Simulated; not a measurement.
Rf+, configuration [Rn] 5f14 6d1 7s2. Method: Dirac Kohn-Sham, Slater X-alpha with alpha = 0.808, spin-unpolarised, spherical densities, point nucleus; open shells fill j = l - 1/2 first; computed with a radial shooting solver on a logarithmic mesh with Libxc functionals.

Unscreened Slater integrals over Kohn-Sham orbitals (cm^-1). Large and small components are both included. Empty in this configuration: 6d5/2.

\begin{tabular}{lr}
integral & value \\ \hline
F0(6d3/2,6d3/2) & 87130 \\
F2(6d3/2,6d3/2) & 45215 \\
F0(6d3/2,7s1/2) & 73597 \\
G2(6d3/2,7s1/2) & 28015 \\
F0(6d3/2,5f7/2) & 110440 \\
F2(6d3/2,5f7/2) & 32394 \\
G3(6d3/2,5f7/2) & 12138 \\
G5(6d3/2,5f7/2) & 9248.7 \\
F0(6d3/2,5f5/2) & 110830 \\
F2(6d3/2,5f5/2) & 31482 \\
G1(6d3/2,5f5/2) & 14192 \\
G3(6d3/2,5f5/2) & 11208 \\
F0(6d3/2,6d5/2) & 84009 \\
F2(6d3/2,6d5/2) & 43396 \\
G2(6d3/2,6d5/2) & 43235 \\
G4(6d3/2,6d5/2) & 28374 \\
F0(7s1/2,7s1/2) & 66503 \\
F0(7s1/2,5f7/2) & 84480 \\
G3(7s1/2,5f7/2) & 4135.1 \\
F0(7s1/2,5f5/2) & 84675 \\
G3(7s1/2,5f5/2) & 3914.0 \\
F0(7s1/2,6d5/2) & 71933 \\
G2(7s1/2,6d5/2) & 30092 \\
F0(5f7/2,5f7/2) & 211800 \\
F2(5f7/2,5f7/2) & 105480 \\
F4(5f7/2,5f7/2) & 69192 \\
F6(5f7/2,5f7/2) & 50956 \\
F0(5f7/2,5f5/2) & 214910 \\
F2(5f7/2,5f5/2) & 107080 \\
F4(5f7/2,5f5/2) & 70289 \\
G2(5f7/2,5f5/2) & 106850 \\
G4(5f7/2,5f5/2) & 70165 \\
G6(5f7/2,5f5/2) & 51698 \\
F0(5f7/2,6d5/2) & 103800 \\
F2(5f7/2,6d5/2) & 28279 \\
F4(5f7/2,6d5/2) & 13811 \\
G1(5f7/2,6d5/2) & 12403 \\
G3(5f7/2,6d5/2) & 9815.6 \\
G5(5f7/2,6d5/2) & 7532.5 \\
F0(5f5/2,5f5/2) & 218150 \\
F2(5f5/2,5f5/2) & 108860 \\
F4(5f5/2,5f5/2) & 71531 \\
F0(5f5/2,6d5/2) & 104120 \\
F2(5f5/2,6d5/2) & 27425 \\
F4(5f5/2,6d5/2) & 13166 \\
G1(5f5/2,6d5/2) & 11130 \\
G3(5f5/2,6d5/2) & 9023.2 \\
G5(5f5/2,6d5/2) & 6980.7 \\
F0(6d5/2,6d5/2) & 81231 \\
F2(6d5/2,6d5/2) & 42052 \\
F4(6d5/2,6d5/2) & 27558 \\
\end{tabular}

Timing: the calculation behind this took 0.17 s of wall time on one thread (processor not recorded).
